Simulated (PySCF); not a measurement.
**MP2, SCS-MP2 and SOS-MP2 from spin components**

System: C₇H₁₅, charge +1, singlet, at a GFN2-xTB geometry (a state made from the parent by changing its charge). Level: MP2/STO-3G (PySCF). Sums are taken with unrounded values, so a last digit can differ.

The PySCF input:
```python
from pyscf import gto, scf, mp

mol = gto.M(
    atom='''
C     2.931565   -0.831854    1.012515
C     2.268849   -0.231979   -0.224895
C     1.259533    0.769748    0.005730
C     0.105914    0.973370   -0.808862
C    -0.862020    0.071679    0.059210
C    -2.281728    0.220664   -0.507620
C    -3.222098   -0.677306    0.283782
H     2.231505   -1.480141    1.533690
H     3.264799   -0.059365    1.700192
H     3.791912   -1.427700    0.724147
H     1.956207   -0.994912   -0.943763
H     3.043385    0.361717   -0.751536
H     1.356300    1.368496    0.907536
H    -0.287790    1.987255   -0.807676
H     0.165354    0.564567   -1.815062
H    -0.866288    0.384960    1.103522
H    -0.553495   -0.971400    0.000110
H    -2.606035    1.258155   -0.429920
H    -2.289334   -0.065446   -1.559404
H    -3.250163   -0.395039    1.332890
H    -4.225840   -0.575451   -0.122350
H    -2.930606   -1.721630    0.208463
''',
    basis='sto-3g',
    charge=1,
    spin=0,
    verbose=3,
)

mf = scf.RHF(mol)
mf.kernel()

pt = mp.MP2(mf, frozen=7)
pt.kernel()
print('E(MP2) = %.10f' % pt.e_tot)
mf.analyze()
```

It gave an SCF energy of -270.352645 Eh, a same-spin correlation energy of -0.044264 Eh and an opposite-spin one of -0.316591 Eh.

**Question.** Work out the MP2, SCS-MP2 (6/5 and 1/3) and SOS-MP2 (1.3 and 0) correlation and total energies.

**Answer.** MP2: -0.316591 + (-0.044264) = -0.360855 Eh, total -270.713500 Eh, as the program printed. SCS-MP2: 1.2 × (-0.316591) + (-0.044264)/3 = -0.394664 Eh, total -270.747309 Eh. SOS-MP2: 1.3 × (-0.316591) = -0.411568 Eh, total -270.764213 Eh. Opposite spins carry 88 % of the MP2 correlation; same-spin pairs are already kept apart by exchange.
